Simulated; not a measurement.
Results of a calculation; reference values are marked as such.
Species: Ti3+. Configuration: [Ne] 3s2 3p4 3d3 (not the ground configuration).

Code: a radial shooting solver on a logarithmic mesh with Libxc functionals. Model: non-relativistic Kohn-Sham, LDA (Slater exchange, VWN5 correlation), spin-polarised, spherical densities, point nucleus; open shells are filled with parallel spins first.

Energy parts (eV):
| part | energy |
|---|---|
| total | -22942.269 |
| kinetic | 22911.812 |
| electron-nucleus | -53727.459 |
| Hartree | 8934.013 |
| exchange-correlation | -1060.635 |

Orbitals (lengths in bohr, moments of r in powers of bohr; r(max) is where P^2 peaks; r(90%) holds 90 % of the orbital's charge):
orbital  occ.  eigenvalue (eV)  <1/r>  r(90%)   r(max)      <r^4>
1s up       1        -4866.090  21.49   0.125  0.04623  0.0001125
1s down     1        -4865.277  21.49   0.125  0.04622  0.0001125
2s up       1        -567.8159  4.483   0.510   0.2717    0.02861
2s down     1        -565.7204  4.492   0.509   0.2715    0.02825
2p up       3        -481.9635  4.431   0.479   0.2200    0.02247
2p down     3        -479.9659  4.438   0.477   0.2200    0.02213
3s up       1         -98.2762  1.417    1.48   0.8678      2.033
3s down     1         -91.9759  1.403    1.50   0.8697      2.143
3p up       3         -75.0965  1.310    1.60   0.8885      2.739
3p down     1         -69.0085  1.291    1.63   0.8926      2.988
3d up       3         -38.8025  1.051    1.97   0.8983      6.452
3d down     0         -33.4174  1.011    2.12   0.9177      8.665

The highest occupied level is 3d up at -38.802 eV. Virial ratio -V/T = 2.00133.

The calculation behind this took 0.14 s on one thread of Arm Neoverse N1. The host was shared with other jobs, which can slow a run.
